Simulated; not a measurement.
The numbers below are computed, except where a source is named.
Correlation energies from several functionals, in hartree. Species: Re [Xe] 4f14 5d5 6s2; In+ [Kr] 4d10 5s2. Code: a radial shooting solver on a logarithmic mesh with Libxc functionals. Model: non-relativistic Kohn-Sham, exchange-only LDA, spin-polarised, spherical densities, point nucleus. Every spin shell is full or empty, so the densities are truly spherical. Functionals are evaluated on that one density, not self-consistently.

PW92: Re -7.6626; In+ -4.6129
VWN5: Re -7.6949; In+ -4.6330
Chachiyo: Re -7.5723; In+ -4.5519
PBE: Re -4.4700; In+ -2.5652
AM05: Re -7.2109; In+ -4.2951
TPSS: Re -4.4668; In+ -2.5679
SCAN: Re -4.5354; In+ -2.5689
B95: Re -5.5374; In+ -3.1283

Of two timed runs behind this, the shorter took 0.21 s of wall time and the longer 0.28 s, on one thread (processor not recorded).
